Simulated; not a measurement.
Species: phenylboronic acid, C₆H₇BO₂, charge 0, multiplicity 1. SMILES: OB(O)c1ccccc1
Coordinates optimised at B3LYP-D3(BJ)/def2-TZVP:
```
C
C 1 1.3995
H 2 1.0855 1 120.36
C 2 1.3885 3 118.11 1 -179.45
H 4 1.0825 2 120.13 3 -0.42
C 4 1.3900 5 120.12 2 -179.94
H 6 1.0827 4 120.04 5 -0.13
C 6 1.3906 7 120.14 4 -179.92
H 8 1.0827 6 119.97 7 0.00
C 8 1.3881 9 120.02 6 -179.94
H 10 1.0821 8 119.87 9 0.08
B 1 1.5645 2 122.31 3 0.72
O 12 1.3661 1 118.59 2 -174.63
H 13 0.9635 12 112.39 1 -179.33
O 12 1.3725 13 117.36 14 0.55
H 15 0.9606 12 114.55 13 -178.15
```

Computed values are from the program. Correlated levels leave the core frozen unless marked. Open shells are spin-unrestricted. Spin-orbit coupling is left out. No relativistic terms. Basis-set limits of correlation are two-point, X^-3; Hartree-Fock from the larger set. [CCSD(T)-MP2]/basis is that difference in the basis named.

The Hartree-Fock reference is unstable (checked in the largest basis), which strains HF and MP2. 

What is the atomisation energy De at RI-MP2/CBS(aug-cc-pVTZ,aug-cc-pVQZ)+[CCSD(T)-MP2]/aug-cc-pVTZ?

7697.9 kJ/mol.

What is the dipole moment at CCSD(T)/aug-cc-pVDZ?

1.24 D.

What is the T1 diagnostic at CCSD/aug-cc-pVTZ?

0.012.

What is the total energy at RI-MP2/CBS(aug-cc-pVTZ,aug-cc-pVQZ)+[CCSD(T)-MP2]/aug-cc-pVTZ?

-407.7965 Eh.
